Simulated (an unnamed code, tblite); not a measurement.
Spin states of Co(NCS)2(THF)2 (C₁₀H₁₆CoN₂O₂S₂), formally d⁷, each relaxed with PBE-D4/def2-SVP in the unnamed code. Electronic energies in the gas phase.

The 6-31G sets use Cartesian d functions. The xTB rows come from tblite. B3LYP takes the VWN-RPA correlation. Correlated methods freeze 29 core orbitals; core or outer-core shells of Co are correlated, in sets that lack core-valence functions. The rows differ in basis, and correlated rows in double-zeta sets carry the largest basis error. Single mean-field runs in def2-TZVP are fitted with def2-universal-jkfit.

Doublet geometry (C2 within 0.1 Å):

```xyz
33

Co   -0.775   -0.743   -0.309
N    -2.232   -1.357    0.579
C    -3.187   -1.472    1.300
S    -4.440   -1.627    2.302
N    -0.945   -1.691   -1.846
C    -0.741   -2.294   -2.866
S    -0.453   -3.064   -4.252
O     1.083   -0.258   -0.825
C     1.160    0.817   -1.812
C     2.477    0.579   -2.541
C     2.564   -0.955   -2.550
C     2.037   -1.320   -1.167
H     1.095    1.773   -1.258
H     0.291    0.723   -2.497
H     2.473    1.021   -3.556
H     3.323    1.023   -1.976
H     1.907   -1.386   -3.334
H     3.592   -1.331   -2.717
H     1.503   -2.287   -1.130
H     2.829   -1.300   -0.387
O    -0.598    0.726    1.018
C     0.016    0.312    2.278
C    -0.534    1.284    3.315
C    -1.958    1.534    2.793
C    -1.746    1.600    1.285
H     1.113    0.350    2.134
H    -0.296   -0.733    2.491
H    -0.513    0.855    4.335
H     0.057    2.224    3.324
H    -2.629    0.687    3.047
H    -2.410    2.463    3.192
H    -2.603    1.231    0.693
H    -1.460    2.616    0.936
```

Quartet geometry (C2 within 0.1 Å):

Cartesian coordinates in Å:
```
Co 0.9050 -0.2978 0.0854
N 2.0679 1.1296 0.4058
C 2.6742 2.0133 0.9585
S 3.4460 3.2080 1.7082
N 1.0352 -2.1513 -0.1113
C 1.0871 -3.2527 -0.5996
S 1.1200 -4.7134 -1.2707
O -0.1817 0.1391 -1.6214
C -1.4106 -0.6362 -1.7988
C -1.3784 -1.1325 -3.2442
C 0.1283 -1.2133 -3.5401
C 0.6512 0.0201 -2.8152
H -2.2668 0.0301 -1.5699
H -1.3919 -1.4721 -1.0691
H -1.8924 -2.1068 -3.3582
H -1.8722 -0.4029 -3.9200
H 0.5612 -2.1389 -3.1070
H 0.3596 -1.1957 -4.6226
H 1.7067 -0.0481 -2.4825
H 0.5275 0.9499 -3.4138
O -0.5013 0.0871 1.5552
C -1.0428 1.4473 1.5655
C -0.9695 1.9079 3.0212
C 0.2150 1.0975 3.5733
C 0.0229 -0.2438 2.8775
H -2.0729 1.4045 1.1573
H -0.4099 2.0679 0.8977
H -0.8178 3.0020 3.1012
H -1.9048 1.6507 3.5615
H 1.1776 1.5612 3.2731
H 0.2026 1.0063 4.6766
H 0.9517 -0.8321 2.7334
H -0.7266 -0.8848 3.3931
```

Run but left out: HF/6-31G, HF/def2-SVP, r2SCAN-D4/def2-TZVP, r2SCANh-D4/def2-TZVP, MP2/def2-SVP (doublet: ⟨S²⟩ 1.06 to 1.32, where a pure state has 0.75).

Only these spin states were relaxed.

| level | quartet − doublet (kcal/mol) | lowest of these | remarks |
| --- | --- | --- | --- |
| GFN1-xTB | 17.0 | doublet | – |
| GFN2-xTB | 24.3 | doublet | – |
| PBE-D4/def2-TZVP | -14.4 | quartet | – |
| BLYP-D4/def2-TZVP | -13.5 | quartet | – |
| B97M-V/def2-TZVP | -22.1 | quartet | spin-contaminated (⟨S²⟩ 0.84) (doublet) |
| B3LYP-D4/6-31G | -23.0 | quartet | spin-contaminated (⟨S²⟩ 1.00) (doublet) |
| PBE0-D4/def2-TZVP | -26.9 | quartet | spin-contaminated (⟨S²⟩ 0.90) (doublet) |
| RPA@PBE/def2-SVP | -24.5 | quartet | spin-contaminated (⟨S²⟩ 0.85) (doublet) |

```tsv
state	donor atoms	mean metal–ligand distance (Å)	range (Å)	Mulliken spin on the metal (PBE0)
doublet	4	1.901	1.81–1.99	1.04
quartet	4	1.969	1.87–2.07	2.77
```

⟨S²⟩ at PBE0-D4/def2-TZVP: doublet 0.90 (pure 0.75), quartet 3.76 (pure 3.75).

Change of the quartet − doublet gap on mixing in exact exchange, in kcal/mol: PBE to PBE0 (25 % exact exchange) -12.5.

The xTB methods have no term that favours high spin, so they put low spin too low.

Run times: 18 timed runs behind this (inputs of 33 atoms), on 1 to 2 threads of AMD EPYC 7R13, plus one NVIDIA H100 GPU for 14 of the runs. Of these: B3LYP-D4/6-31G single point in the unnamed code (2 runs), 7.5 to 11 s each on one NVIDIA H100 GPU, with 2 threads; PBE-D4/def2-TZVP single point in the unnamed code (2 runs), 9.5 to 11 s each on one NVIDIA H100 GPU, with 2 threads; PBE0-D4/def2-TZVP single point in the unnamed code (2 runs), 12 to 41 s each on one NVIDIA H100 GPU, with 2 threads; B97M-V/def2-TZVP single point in the unnamed code (2 runs), 20 to 47 s each on one NVIDIA H100 GPU, with 2 threads; PBE-D4/def2-SVP relaxation in the unnamed code (2 runs), 58 s to 2 min each on one NVIDIA H100 GPU, with 2 threads. The times give a sense of scale, and aren't a controlled comparison. The hosts and some GPUs were shared, and the unnamed code was a development build.
